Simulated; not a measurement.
Species: Pu. Configuration: [Rn] 5f6 7s2. Calculated with a radial shooting solver on a logarithmic mesh with Libxc functionals: Dirac Kohn-Sham, PBE, spin-unpolarised, spherical densities, point nucleus; open shells fill j = l - 1/2 first.

Normalised radial functions P(r) = r R(r) (large component), r in bohr:

```
   r/bohr * 6p3/2, o 7s1/2, + 5f7/2 (the largest magnitude, 0.835, reaches the edge; | marks zero, & curves that meet)
 0.001404                             &o
 0.002269                             &o
 0.003668                             &o
 0.005975                             +&
 0.009656                             +o*
   0.0156                             &  *
  0.02542                            o+    *
  0.04108                           o +   *
  0.06639                            *|o+
   0.1082                      *      |  o  +
   0.1748                            o|*          +
   0.2825                          o  |         * +
   0.4601                     *   +   |    o
   0.7436     +             *        o|
    1.202  +                  o       |                   *
    1.958            +                |    o                   *
    3.164                     +       |        *        o
    5.113                          +  |*           o
    8.329                            +*   o
    13.46                             &
```

6p3/2: eigenvalue -19.832 eV, 4 radial nodes at r = 0.0606, 0.170, 0.389, 0.880 bohr, <r> = 1.86 bohr, 90 % of the charge inside 2.71 bohr. 7s1/2: eigenvalue -3.837 eV, 6 radial nodes at r = 0.0148, 0.0611, 0.157, 0.344, 0.729, 1.70 bohr, <r> = 4.14 bohr, 90 % of the charge inside 6.12 bohr. 5f7/2 (empty): eigenvalue -1.080 eV, 1 radial node at r = 0.422 bohr, <r> = 1.52 bohr, 90 % of the charge inside 2.57 bohr.

Timing: the calculation behind this took 0.32 s on one thread (processor not recorded).
